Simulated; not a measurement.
Someone meant to run HF/STO-3G on F6Se, triplet (typed; the unrestricted solution is spin-contaminated), geometry from GFN2-xTB (a higher spin typed on purpose: for a closed-shell molecule this is an excited state).

The input:
Input:
```yaml
crystal:
  periodic: [true, true, true]
  atoms:
    - {symbol: F, position_ang: [1.10914277, -1.83390656, -0.26079841]}
    - {symbol: Se, position_ang: [0.02452152, -0.00240968, -0.04108596]}
    - {symbol: F, position_ang: [1.47453513, 1.55844914, -0.24167999]}
    - {symbol: F, position_ang: [-1.20518542, -1.08465898, 0.44499507]}
    - {symbol: F, position_ang: [-1.22685075, 0.14212501, -1.77089370]}
    - {symbol: F, position_ang: [0.70282702, -0.08429687, 1.52509207]}
    - {symbol: F, position_ang: [-0.94710561, 1.31139148, 0.45849858]}
basis:
  gaussian:
    orbitals: STO-3G
hamiltonian:
  xc: hf
magnetization: {spin_polarized: true, initial_magnetization: 2}
```

Output, abridged:

```
Error: YAML parse error: error: line 2 column 3: crystal: missing field `lattice` (a structure is typed as `lattice` and `atoms`, a molecule's as `atoms` in Å alone, or read from a run's directory, `checkpoint`)
 --> <input>:2:3
  |
1 | crystal:
2 |   periodic: [true, true, true]
  |   ^ crystal: missing field `lattice` (a structure is typed as `lattice` and `atoms`, a molecule's as `atoms` in Å alone, or read from a run's directory, `checkpoint`)
3 |   atoms:
4 |     - {symbol: F, position_ang: [1.10914277, -1.83390656, -0.260798…
  |
```

**Question.** What went wrong, and how is it mended?

**Answer.** periodic was left true beside a Gaussian basis. The program stops before any SCF cycle: `Error: YAML parse error: error: line 2 column 3: crystal: missing field 'lattice' (a structure is typed as 'lattice' and 'atoms', a molecule's as 'atoms' in Å alone, or read from a run's directory, 'checkpoint')`. Mend: periodic: [false, false, false].
```diff
 crystal:
-  periodic: [true, true, true]
+  periodic: [false, false, false]
   atoms:
```
The mended run converges to -2961.30861 Eh.
